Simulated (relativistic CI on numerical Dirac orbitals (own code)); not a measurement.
Inner-shell lines of Ds87+

These numbers are calculated, not measured: Dirac-Coulomb-Breit CI, separate exchange-only KLI orbitals for each configuration, model QED, unscaled Slater integrals (own radial code, finite nucleus).

Configuration list (outside the closed core 1s2 2s2 3s2 3p6): 2p⁶3d⁵, 2p⁵3d⁶, 2p⁵3d⁵4s. Levels of other configurations are missing.

The table holds the strongest lines. The upper levels have an inner-shell vacancy. Auger decay, open to those above the ionisation limit, is not computed, and radiative decays to configurations outside the model are missing too. Absolute energies can be off by a few tenths of a per cent, so close lines can change order. LS names give the leading component, which can be well under half, for lower levels too. Brackets number the levels in order of energy.

| λ (Å) | Upper | Lower | A (s⁻¹) | gA (s⁻¹) |
| --- | --- | --- | --- | --- |
| 0.596185 | 2p⁵3d⁶ ²I°13/2 [104] | 2p⁶3d⁵ ²I13/2 [14] | 6.82e+15 | 9.54e+16 |
| 0.596066 | 2p⁵3d⁶ ⁴G°11/2 [103] | 2p⁶3d⁵ ⁴G11/2 [12] | 5.27e+15 | 6.33e+16 |
| 0.596013 | 2p⁵3d⁶ ²F°5/2 [89] | 2p⁶3d⁵ ²D3/2 [10] | 8.08e+15 | 4.85e+16 |
| 0.595955 | 2p⁵3d⁶ ²H°9/2 [112] | 2p⁶3d⁵ ²H9/2 [19] | 4.94e+15 | 4.94e+16 |
| 0.595915 | 2p⁵3d⁶ ²G°9/2 [130] | 2p⁶3d⁵ ²G9/2 [25] | 6.78e+15 | 6.78e+16 |
| 0.595852 | 2p⁵3d⁶ ²G°9/2 [82] | 2p⁶3d⁵ ²G7/2 [8] | 4.09e+15 | 4.09e+16 |
| 0.595776 | 2p⁵3d⁶ ²D°5/2 [45] | 2p⁶3d⁵ ²D5/2 [1] | 1.45e+16 | 8.70e+16 |
| 0.595759 | 2p⁵3d⁶ ²H°11/2 [70] | 2p⁶3d⁵ ²H11/2 [3] | 1.04e+16 | 1.25e+17 |
| 0.595698 | 2p⁵3d⁶ ²D°5/2 [136] | 2p⁶3d⁵ ²D5/2 [27] | 7.00e+15 | 4.20e+16 |
| 0.595619 | 2p⁵3d⁶ ²G°9/2 [71] | 2p⁶3d⁵ ²H11/2 [3] | 5.57e+15 | 5.57e+16 |
| 0.595578 | 2p⁵3d⁶ ²F°5/2 [129] | 2p⁶3d⁵ ²G7/2 [23] | 7.66e+15 | 4.60e+16 |
| 0.595352 | 2p⁵3d⁶ ²F°5/2 [86] | 2p⁶3d⁵ ²G7/2 [8] | 8.27e+15 | 4.96e+16 |
| 0.595253 | 2p⁵3d⁶ ²F°7/2 [150] | 2p⁶3d⁵ ²G9/2 [32] | 1.08e+16 | 8.62e+16 |
| 0.595245 | 2p⁵3d⁶ ²F°7/2 [83] | 2p⁶3d⁵ ²G9/2 [6] | 1.12e+16 | 8.96e+16 |
| 0.595223 | 2p⁵3d⁶ ²D°5/2 [80] | 2p⁶3d⁵ ⁴G7/2 [4] | 8.14e+15 | 4.88e+16 |
| 0.595209 | 2p⁵3d⁶ ²F°7/2 [134] | 2p⁶3d⁵ ²G9/2 [25] | 1.06e+16 | 8.47e+16 |
| 0.595118 | 2p⁵3d⁶ ⁴D°5/2 [148] | 2p⁶3d⁵ ²F7/2 [30] | 9.41e+15 | 5.65e+16 |
| 0.595102 | 2p⁵3d⁶ ²G°9/2 [147] | 2p⁶3d⁵ ²H11/2 [29] | 1.06e+16 | 1.06e+17 |
| 0.595013 | 2p⁵3d⁶ ²H°11/2 [118] | 2p⁶3d⁵ ²I13/2 [14] | 9.59e+15 | 1.15e+17 |
| 0.594995 | 2p⁵3d⁶ ²F°7/2 [120] | 2p⁶3d⁵ ⁴G9/2 [15] | 1.00e+16 | 8.04e+16 |
| 0.594924 | 2p⁵3d⁶ ⁴P°5/2 [122] | 2p⁶3d⁵ ⁴D7/2 [13] | 6.97e+15 | 4.18e+16 |
| 0.594819 | 2p⁵3d⁶ ²H°9/2 [121] | 2p⁶3d⁵ ⁴G11/2 [12] | 6.95e+15 | 6.95e+16 |
| 0.41238 | 2p⁵3d⁶ ²D°5/2 [431] | 2p⁶3d⁵ ²G7/2 [8] | 7.30e+15 | 4.38e+16 |
| 0.412206 | 2p⁵3d⁶ ²G°9/2 [429] | 2p⁶3d⁵ ²H11/2 [3] | 7.95e+15 | 7.95e+16 |
| 0.412197 | 2p⁵3d⁶ ⁴F°9/2 [434] | 2p⁶3d⁵ ⁴G11/2 [12] | 4.12e+15 | 4.12e+16 |
| 0.412182 | 2p⁵3d⁶ ²I°13/2 [436] | 2p⁶3d⁵ ²I13/2 [14] | 5.07e+15 | 7.10e+16 |
| 0.412051 | 2p⁵3d⁶ ²F°7/2 [453] | 2p⁶3d⁵ ²G9/2 [25] | 5.14e+15 | 4.11e+16 |
| 0.412021 | 2p⁵3d⁶ ²H°11/2 [469] | 2p⁶3d⁵ ²G9/2 [32] | 3.80e+15 | 4.56e+16 |
| 0.411916 | 2p⁵3d⁶ ⁴F°9/2 [441] | 2p⁶3d⁵ ⁴G9/2 [15] | 4.18e+15 | 4.18e+16 |
| 0.411877 | 2p⁵3d⁶ ²H°11/2 [443] | 2p⁶3d⁵ ²I13/2 [14] | 8.35e+15 | 1.00e+17 |
| 0.411858 | 2p⁵3d⁶ ²G°9/2 [470] | 2p⁶3d⁵ ²F7/2 [30] | 4.61e+15 | 4.61e+16 |
| 0.411829 | 2p⁵3d⁶ ²H°11/2 [469] | 2p⁶3d⁵ ²H11/2 [29] | 9.33e+15 | 1.12e+17 |
| 0.411829 | 2p⁵3d⁶ ²G°9/2 [470] | 2p⁶3d⁵ ²H11/2 [29] | 4.57e+15 | 4.57e+16 |
| 0.411711 | 2p⁵3d⁶ ²G°7/2 [488] | 2p⁶3d⁵ ²D5/2 [37] | 7.21e+15 | 5.77e+16 |
| 0.411574 | 2p⁵3d⁶ ²D°5/2 [489] | 2p⁶3d⁵ ²D5/2 [37] | 8.73e+15 | 5.24e+16 |

The run behind this took 1.5 s on one thread (processor not recorded).
